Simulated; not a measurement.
Program: an electronic-structure code. Geometries: PBE0-D4/def2-TZVP. ΔE: electronic, gas phase. CCSD(T)/CBS is the MP2 limit (def2-TZVPP, def2-QZVPP) plus CCSD(T) − MP2 in def2-TZVPP, frozen cores. DFT in def2-TZVPP. One conformer a species, not always the lowest.

Reaction (isomerisation): `NC#C[SiH3]` → `C1=C[SiH2]N1`

| species | PBE energy (Eh) |
| --- | --- |
| `NC#C[SiH3]` | -423.13812 |
| `C1=C[SiH2]N1` | -423.16980 |

Work out ΔE.

ΔE = (-423.16980) − (-423.13812) = -0.03168 Eh = -0.86 eV. CCSD(T)/CBS gives -0.87 eV.

What do rigid-rotor, harmonic-oscillator terms from PBE0-D4/def2-TZVP frequencies (298.15 K, 1 bar) make of the CCSD(T)/CBS value? (Estimate.)

Computed: ΔZPE = +0.11 eV, ΔH = -0.82 eV, ΔS = -50 J/(mol·K), ΔG = -0.67 eV. Modes under 50 cm⁻¹ make the entropy rough.

Largest T1 diagnostic among the species: 0.013.

From BLYP to BHLYP (50 % exact exchange), in def2-TZVPP and without D4, ΔE moves by −0.17 eV. In def2-TZVPP, CCSD(T) changes the Hartree–Fock value by −0.24 eV (the triples alone add −0.02 eV) and MP2 changes it by −0.24 eV.

Wall times of runs on species here (9 atoms): PBE0-D4/def2-TZVPP single point (2 runs), 2.8 to 5.5 s each; PBE0-D4/def2-TZVP vibrational analysis (2 runs), 2 to 3.4 min each. They ran on 2 threads of Arm Neoverse N1 or Arm Neoverse V1. The hosts were shared, and the program was a development build.
